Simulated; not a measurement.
Cartesian coordinates in Å:
```
C 0.705 1.617 -1.949
B 0.401 0.995 -0.568
O -0.486 1.263 0.402
Si 0.443 -0.112 0.995
Ge -0.937 -2.003 1.389
H 0.591 0.864 -2.734
H 1.747 1.948 -1.994
H 0.052 2.465 -2.172
H 1.199 0.279 2.216
H -1.887 -1.780 2.578
H -1.773 -2.310 0.137
H -0.055 -3.225 1.701
```

Charge 0, multiplicity 1.

(1) List the PBE/def2-TZVPP orbital energies in eV (the Gaussian-basis code of the program). (Estimate.)

## Answers

(1) The calculation gave: Occupied: -10804.36, -1780.02, -1337.75, -1191.16, -1191.16, -1191.16, -510.84, -268.69, -177.85, -162.31, -137.71, -113.75, -113.74, -113.74, -94.53, -94.42, -94.38, -29.58, -29.58, -29.55, -29.52, -29.51, -25.50, -17.57, -14.15, -12.49, -11.61, -10.40, -10.17, -9.90, -9.35, -8.82, -8.42, -8.34, -7.08, -5.62. Lowest empty: -1.71, -1.49, -0.24, -0.14, 0.14, 0.65, 0.88, 1.59.
